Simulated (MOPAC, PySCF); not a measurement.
C8H6O2S, SMILES `O=S1(=O)C=Cc2ccccc21`, neutral singlet in the gas phase. 

Cartesian coordinates (Å):
```xyz
17

O      2.0140    -1.5749     1.7452
S      1.7761    -1.2059     0.3558
O      2.1265    -2.1340    -0.7116
C      2.4549     0.4099     0.0191
C      1.4862     1.3000    -0.2278
C      0.1219     0.7516    -0.1655
C     -1.0857     1.4130    -0.3713
C     -2.2793     0.6934    -0.2621
C     -2.2721    -0.6668     0.0478
C     -1.0640    -1.3418     0.2567
C      0.1032    -0.6124     0.1441
H      3.5354     0.5506     0.0365
H      1.6703     2.3516    -0.4588
H     -1.0987     2.4782    -0.6143
H     -3.2314     1.2042    -0.4220
H     -3.2158    -1.2106     0.1283
H     -1.0416    -2.4062     0.4999
```
Charge 0, multiplicity 1.

All levels are single points at this geometry (PBE0-D3(BJ)/def2-SVP); Pople sets use spherical d functions. Orbital energies aren't observables, and empty levels follow the basis.

PBE/6-31G* in PySCF gives dipole (D) = 4.87.

Estimate the dipole (D) from each of these levels: PBE0-D3(BJ)/def2-TZVP in PySCF; B3LYP/6-311+G** in PySCF; B3LYP/6-31G* in PySCF; BP86/6-31G* in PySCF; M06-2X/6-31G* in PySCF; SVWN5/6-31G* in PySCF; HF/STO-3G in PySCF; PM7 in MOPAC.


```json
[
 {"level": "PBE0-D3(BJ)/def2-TZVP in PySCF", "dipole (D)": "5.23"},
 {"level": "B3LYP/6-311+G** in PySCF", "dipole (D)": "5.63"},
 {"level": "B3LYP/6-31G* in PySCF", "dipole (D)": "5.33"},
 {"level": "BP86/6-31G* in PySCF", "dipole (D)": "4.92"},
 {"level": "M06-2X/6-31G* in PySCF", "dipole (D)": "5.57"},
 {"level": "SVWN5/6-31G* in PySCF", "dipole (D)": "4.98"},
 {"level": "HF/STO-3G in PySCF", "dipole (D)": "4.83"},
 {"level": "PM7 in MOPAC", "dipole (D)": "5.61"}
]
```
